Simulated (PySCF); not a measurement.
## `[SiH3][C@@H]1C=CO[SiH2]1` in a uniform electric field

Species: C₃H₈OSi₂.
Atom-mapped SMILES: `[SiH3:1][C@@H:2]1[CH:3]=[CH:4][O:5][SiH2:6]1` (hydrogens: H7, H8, H9 on Si1; H10 on C2; H11 on C3; H12 on C4; H13, H14 on Si6)

Structure used (GFN2-xTB), in Å, numbered top down from 1:
```xyz
14
C3H8OSi2 angstrom
Si     1.8846   -0.0943    0.8626
C      0.3424   -0.1758   -0.2539
C     -0.3442    1.1564   -0.2768
C     -1.5844    1.1622    0.1822
O     -2.1212   -0.0280    0.5958
Si    -1.0874   -1.2902    0.3599
H      2.8201    0.8984    0.3226
H      2.5252   -1.4113    0.8695
H      1.5035    0.2962    2.2203
H      0.6754   -0.4402   -1.2604
H      0.1586    2.0416   -0.6253
H     -2.2501    2.0041    0.2766
H     -1.6383   -2.1773   -0.6631
H     -0.8849   -1.9422    1.6478
```

Level: wB97X-D/def2-SVPD (PySCF); nuclei fixed, core orbitals frozen in the response. Permanent dipole (0.707, -0.129, -0.718) D (1 au = 2.5417 D). Static polarisability (au):

```
x   99.74  1.51  0.97
y    1.51 86.12 -2.52
z    0.97 -2.52 73.16
```

Only the terms in μ and α are kept: μ(F) = μ + αF and ΔE = −μ·F − ½ F·αF.

Question: A field of 0.01 au (0.514 V/Å) is applied along each axis in both senses. Find the induced dipole, the size of the total dipole and the two energy terms.

Answer: 
```csv
field along,induced x (D),induced y (D),induced z (D),total size (D),−μ·F (kJ/mol),−½F·αF (kJ/mol)
+x,2.535,0.038,0.025,3.317,-7.303,-13.093
−x,-2.535,-0.038,-0.025,1.980,+7.303,-13.093
+y,0.038,2.189,-0.064,2.326,+1.333,-11.305
−y,-0.038,-2.189,0.064,2.500,-1.333,-11.305
+z,0.025,-0.064,1.860,1.370,+7.417,-9.604
−z,-0.025,0.064,-1.860,2.667,-7.417,-9.604
```

Question: For the field (0.0010, -0.0090, -0.0090) au, what is the induced dipole, and what angle does it make with the field?

Answer: αF = (0.197, -1.909, -1.613) D, at 4.8° to the field. The polarisability along this direction, F·αF/F², is 76.98 au, against a mean of 86.34 au.

Question: At what field along the permanent dipole would the induced dipole along it equal the permanent one, in this linear picture?

Answer: The polarisability along the dipole is 84.57 au, so F = 0.3997 au / 84.57 au = 0.0047 au = 0.24 V/Å; higher-order terms are ignored.

Question: What field makes μF equal to kT at 100 K?

Answer: kT = 0.3167 × 10⁻³ Eh, so F = 0.000792 au = 4.07 MV/cm.

Question: A unit point charge sits 11 Å away. Estimate the induction energy −αe²/2R⁴ with the mean polarisability, treating the molecule as a point.

Answer: R = 20.79 bohr, so the energy is −86.3/(2 × 20.79⁴) Eh = -0.607 kJ/mol. The charge–dipole term at its most favourable orientation, −μe/R², is -2.43 kJ/mol.

Isolated species at its GFN2-xTB geometry, gas phase.

Note: wB97X-D ran without an empirical dispersion term, which enters the total energy and its gradient alone.

Cost: the TDDFT wB97X-D/def2-SVPD run behind this (14 atoms in its input) needed 57 s of wall time on one thread of Arm Neoverse N1, with a peak memory of 0.83 GiB. The host was shared with other jobs.
